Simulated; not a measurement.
Values are calculated unless marked as measured or tabulated.
The nuclear charge of the plutonium ion Pu+ is varied continuously with 93 electrons held in [Rn] 5f6 7s1. Level of theory: Dirac Kohn-Sham, PBE, spin-unpolarised, spherical densities, finite nucleus; open shells fill j = l - 1/2 first; Fermi nuclear charge, rms radius 5.8948 fm (a radial shooting solver on a logarithmic mesh with Libxc functionals). By the Hellmann-Feynman theorem dE/dZ = E(electron-nucleus)/Z, the electronic potential at the nucleus (averaged over a nucleus of fixed radius).

Z     E (hartree)  E(electron-nucleus)/Z (hartree)   HOMO  e(HOMO) (eV)  <r> HOMO (bohr)
93.6  -29343.5617                         -811.851  5f5/2        -3.905            1.505
93.8  -29506.2436                         -814.968  5f5/2        -5.967            1.449
94    -29669.5495                         -818.091  5f5/2        -8.212            1.403
94.2  -29833.4805                         -821.220  7s1/2       -10.264            3.683
94.4  -29998.0381                         -824.357  7s1/2       -11.708            3.585
94.6  -30163.2237                         -827.501  7s1/2       -13.210            3.495
94.8  -30329.0391                         -830.654  7s1/2       -14.765            3.411
95    -30495.4857                         -833.815  7s1/2       -16.371            3.333

The central difference of E at Z = 94 is -818.092 hartree, to compare with the third column; the second derivative is -15.6 hartree.

Timing: 8 timed runs behind this needed 0.18 to 0.19 s of wall time each (median 0.18 s), on one thread (processor not recorded).
